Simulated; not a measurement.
Reactions of `C[Si](F)(F)I`.

Calculated with an electronic-structure code (gas phase, PBE0-D4/def2-TZVP geometries, no zero-point term in ΔE). CCSD(T)/CBS is the MP2 limit (def2-TZVPP, def2-QZVPP) plus CCSD(T) − MP2 in def2-TZVPP, frozen cores. This one scheme is used for every species, atoms too. DFT in def2-TZVPP. No spin–orbit coupling; open shells (•) take unrestricted orbitals. Spin–orbit coupling would lower the free atoms: a little for F; strongly for I. Elements past krypton have def2 core potentials. For I outer-core shells are correlated without core-valence functions, so the limit isn't a true one: a few kJ/mol of doubt a bond, and 10 to 20 or more in all where bonds break to atoms. Each species was taken in one conformer, which may not be the lowest.

```
                                  reaction  CCSD(T)/CBS(def2) (kJ/mol)
  `C[Si](F)(F)I` → `[CH3]`• + `F[Si](F)I`•                         422
`C[Si](F)(F)I` + H–F → `C[Si](F)(F)F` + HI                         -73
        `C[Si](F)(F)I` → I• + `C[Si](F)F`•                         381
`C[Si](F)(F)I` + HI → `F[Si](F)(I)I` + CH₄                           ?
`C[Si](F)(F)I` + H₂O → `C[Si](O)(F)F` + HI                         -34
        `C[Si](F)(F)I` → F• + `C[Si](F)I`•                           ?
```

Problem. Fill in the missing values. (Estimate.)

Solution. The program gave: `C[Si](F)(F)I` + HI → `F[Si](F)(I)I` + CH₄: -65.4 kJ/mol; `C[Si](F)(F)I` → F• + `C[Si](F)I`•: +675.5 kJ/mol.

Largest T1 diagnostic: 0.013, for `C[Si](F)F`•.

Wall times of runs on species here (2 to 9 atoms): PBE0-D4/def2-TZVPP single point (12 runs), 0.15 to 4 s each; MP2/def2-QZVPP single point (7 runs), 7 to 18 s each; PBE0-D4/def2-TZVP relaxation (12 runs), 0.76 to 33 s each; CCSD(T)/def2-TZVPP single point (12 runs), 0.25 s to 3.6 min each. They ran on 2 to 4 threads of various AMD EPYC and Arm Neoverse processors (where recorded). Some hosts were shared, and the program was a development build.
